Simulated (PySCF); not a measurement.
Members of one series of related molecules.

All values: PBE0/pcSseg-1 (PySCF) at GFN2-xTB geometries, gas phase, one conformer each.

**Question.** Rank by HOMO–LUMO gap, highest first.
A. `P[Si@@H]1CCCN[SiH2]C1`
B. `P[Si@@H]1[SiH2]CCN[SiH2]1`
C. `P[Si@H]1CCCN[SiH2][SiH2]1`
D. `P[Si@H]1CCC[SiH2]N[SiH2]1`
E. `P[Si@H]1CC[SiH2]N[SiH2]1`
F. `N#C[C@@H]1CCN[SiH2][Si@H]1P`

**Answer.** A (6.98 eV), E (6.63 eV), D (6.49 eV), F (6.33 eV), C (6.14 eV), B (5.84 eV).

**Question.** Rank by the lowest Hirshfeld charge on any atom, highest value first.
A. `[Si@@H]1(P)[SiH2]NCCCC1`
B. `P[Si@H]1CCC[SiH2]N[SiH2]1`
C. `P[Si@@H]1CCCN[SiH2]C1`

**Answer.** A (-0.244 e), C (-0.258 e), B (-0.337 e).

**Question.** Rank by dipole moment, lowest first.
A. `[PH2:1][Si@H:2]1[CH2:3][CH2:4][CH2:5][CH2:6][NH:7][SiH2:8]1` with H–P1–Si2–C3 176° and 83°, P1–Si2–C3–C4 131°, Si2–C3–C4–C5 -83°, C3–C4–C5–C6 58°, C4–C5–C6–N7 55°
B. `[N:1]#[C:2][C@@H:3]1[CH2:4][CH2:5][NH:6][SiH2:7][Si@H:8]1[PH2:9]` with Si7–Si8–P9–H -72° and 21°, C2–C3–C4–C5 -52°, C3–C4–C5–N6 -75°, C4–C5–N6–Si7 66°, C5–N6–Si7–Si8 -45°
C. `[PH2:1][Si@H:2]1[CH2:3][CH2:4][CH2:5][NH:6][SiH2:7]1` with H–P1–Si2–C3 108° and -160°, P1–Si2–C3–C4 163°, Si2–C3–C4–C5 -63°, C3–C4–C5–N6 79°, C4–C5–N6–Si7 -69°
D. `[PH2:1][Si@@H:2]1[SiH2:3][CH2:4][CH2:5][NH:6][SiH2:7]1` with H–P1–Si2–Si3 52° and -40°, P1–Si2–Si3–C4 -150°, Si2–Si3–C4–C5 -15°, Si3–C4–C5–N6 73°, C4–C5–N6–Si7 -95°
E. `[PH2:1][Si@H:2]1[CH2:3][CH2:4][SiH2:5][NH:6][SiH2:7]1` with H–P1–Si2–C3 179° and -89°, P1–Si2–C3–C4 179°, Si2–C3–C4–Si5 -68°, C3–C4–Si5–N6 60°, C4–Si5–N6–Si7 -43°
F. `[PH2:1][Si@H:2]1[CH2:3][CH2:4][CH2:5][NH:6][SiH2:7][SiH2:8]1` with H–P1–Si2–C3 -81° and -173°, P1–Si2–C3–C4 -167°, Si2–C3–C4–C5 -64°, C3–C4–C5–N6 94°, C4–C5–N6–Si7 -124°

**Answer.** E (1.30 D), A (1.52 D), C (1.77 D), F (1.96 D), D (2.21 D), B (4.04 D).

All values together:

| SMILES | change | formula | μ (D) | HOMO (eV) | LUMO (eV) | lowest IAO charge (e) | highest IAO charge (e) | lowest Hirshfeld charge (e) | highest Hirshfeld charge (e) |
| --- | --- | --- | --- | --- | --- | --- | --- | --- | --- |
| P[Si@H]1CCCN[SiH2]1 | parent | C3H12NPSi2 | 1.77 | -6.33 | -0.22 | -0.678 (N) | +0.617 (Si) | -0.248 (N) | +0.278 (Si) |
| P[Si@H]1CCCN[SiH2][SiH2]1 | SiH2 inserted into a Si-Si bond | C3H14NPSi3 | 1.96 | -6.68 | -0.54 | -0.684 (N) | +0.624 (Si) | -0.239 (N) | +0.276 (Si) |
| P[Si@@H]1[SiH2]CCN[SiH2]1 | C replaced by Si | C2H12NPSi3 | 2.21 | -6.58 | -0.74 | -0.688 (N) | +0.639 (Si) | -0.245 (N) | +0.278 (Si) |
| P[Si@H]1CCC[SiH2]N[SiH2]1 | SiH2 inserted into a C-N bond | C3H14NPSi3 | 1.54 | -7.05 | -0.56 | -0.941 (N) | +0.879 (Si) | -0.337 (N) | +0.368 (Si) |
| C1CN[SiH2][SiH2]C1 | terminal P group replaced by H | C3H11NSi2 | 1.41 | -6.58 | -0.07 | -0.680 (N) | +0.596 (Si) | -0.246 (N) | +0.271 (Si) |
| P[Si@H]1CC[SiH2]N[SiH2]1 | C replaced by Si | C2H12NPSi3 | 1.30 | -7.10 | -0.46 | -0.936 (N) | +0.890 (Si) | -0.333 (N) | +0.369 (Si) |
| P[Si@H]1CCCCN[SiH2]1 | CH2 inserted into a C-N bond | C4H14NPSi2 | 1.52 | -6.49 | -0.21 | -0.686 (N) | +0.615 (Si) | -0.244 (N) | +0.275 (Si) |
| N#C[C@@H]1CCN[SiH2][Si@H]1P | H on C replaced by CN | C4H11N2PSi2 | 4.04 | -7.00 | -0.68 | -0.681 (N) | +0.613 (Si) | -0.245 (N) | +0.279 (Si) |
| P[Si@@H]1CCCN[SiH2]C1 | CH2 inserted into a Si-Si bond | C4H14NPSi2 | 1.44 | -6.60 | 0.38 | -0.849 (C) | +0.891 (Si) | -0.258 (C) | +0.365 (Si) |

Conformers: `[PH2:1][Si@H:2]1[CH2:3][CH2:4][CH2:5][NH:6][SiH2:7]1` with H–P1–Si2–C3 108° and -160°, P1–Si2–C3–C4 163°, Si2–C3–C4–C5 -63°, C3–C4–C5–N6 79°, C4–C5–N6–Si7 -69°; `[PH2:1][Si@H:2]1[CH2:3][CH2:4][CH2:5][NH:6][SiH2:7][SiH2:8]1` with H–P1–Si2–C3 -81° and -173°, P1–Si2–C3–C4 -167°, Si2–C3–C4–C5 -64°, C3–C4–C5–N6 94°, C4–C5–N6–Si7 -124°; `[PH2:1][Si@@H:2]1[SiH2:3][CH2:4][CH2:5][NH:6][SiH2:7]1` with H–P1–Si2–Si3 52° and -40°, P1–Si2–Si3–C4 -150°, Si2–Si3–C4–C5 -15°, Si3–C4–C5–N6 73°, C4–C5–N6–Si7 -95°; `[PH2:1][Si@H:2]1[CH2:3][CH2:4][CH2:5][SiH2:6][NH:7][SiH2:8]1` with H–P1–Si2–C3 -83° and -175°, P1–Si2–C3–C4 -160°, Si2–C3–C4–C5 -72°, C3–C4–C5–Si6 83°, C4–C5–Si6–N7 -89°; `[CH2:1]1[CH2:2][NH:3][SiH2:4][SiH2:5][CH2:6]1` with C6–C1–C2–N3 -77°, C1–C2–N3–Si4 65°, C2–N3–Si4–Si5 -39°, N3–Si4–Si5–C6 25°; `[PH2:1][Si@H:2]1[CH2:3][CH2:4][SiH2:5][NH:6][SiH2:7]1` with H–P1–Si2–C3 179° and -89°, P1–Si2–C3–C4 179°, Si2–C3–C4–Si5 -68°, C3–C4–Si5–N6 60°, C4–Si5–N6–Si7 -43°; `[PH2:1][Si@H:2]1[CH2:3][CH2:4][CH2:5][CH2:6][NH:7][SiH2:8]1` with H–P1–Si2–C3 176° and 83°, P1–Si2–C3–C4 131°, Si2–C3–C4–C5 -83°, C3–C4–C5–C6 58°, C4–C5–C6–N7 55°; `[N:1]#[C:2][C@@H:3]1[CH2:4][CH2:5][NH:6][SiH2:7][Si@H:8]1[PH2:9]` with Si7–Si8–P9–H -72° and 21°, C2–C3–C4–C5 -52°, C3–C4–C5–N6 -75°, C4–C5–N6–Si7 66°, C5–N6–Si7–Si8 -45°; `[PH2:1][Si@@H:2]1[CH2:3][CH2:4][CH2:5][NH:6][SiH2:7][CH2:8]1` with H–P1–Si2–C3 167° and 74°, P1–Si2–C3–C4 147°, Si2–C3–C4–C5 47°, C3–C4–C5–N6 47°, C4–C5–N6–Si7 -103°.

**Question.** Give the shifts from the parent, `P[Si@H]1CCCN[SiH2]1`.

**Answer.** 
```json
{"SMILES": "P[Si@H]1CCCN[SiH2][SiH2]1", "change in μ (D)": "+0.19", "change in HOMO (eV)": "-0.35", "change in LUMO (eV)": "-0.32"}
{"SMILES": "P[Si@@H]1[SiH2]CCN[SiH2]1", "change in μ (D)": "+0.44", "change in HOMO (eV)": "-0.25", "change in LUMO (eV)": "-0.52"}
{"SMILES": "P[Si@H]1CCC[SiH2]N[SiH2]1", "change in μ (D)": "-0.23", "change in HOMO (eV)": "-0.72", "change in LUMO (eV)": "-0.34"}
{"SMILES": "C1CN[SiH2][SiH2]C1", "change in μ (D)": "-0.36", "change in HOMO (eV)": "-0.25", "change in LUMO (eV)": "+0.15"}
{"SMILES": "P[Si@H]1CC[SiH2]N[SiH2]1", "change in μ (D)": "-0.47", "change in HOMO (eV)": "-0.77", "change in LUMO (eV)": "-0.24"}
{"SMILES": "P[Si@H]1CCCCN[SiH2]1", "change in μ (D)": "-0.25", "change in HOMO (eV)": "-0.16", "change in LUMO (eV)": "+0.01"}
{"SMILES": "N#C[C@@H]1CCN[SiH2][Si@H]1P", "change in μ (D)": "+2.27", "change in HOMO (eV)": "-0.67", "change in LUMO (eV)": "-0.46"}
{"SMILES": "P[Si@@H]1CCCN[SiH2]C1", "change in μ (D)": "-0.33", "change in HOMO (eV)": "-0.27", "change in LUMO (eV)": "+0.60"}
```

Run times: 9 timed runs behind this (PBE0/pcSseg-1 NMR shielding; inputs of 17 to 22 atoms) needed 45 s to 1.7 min of wall time each (median 93 s), on one thread of Arm Neoverse N1. The hosts were shared with other jobs, which can slow a run.
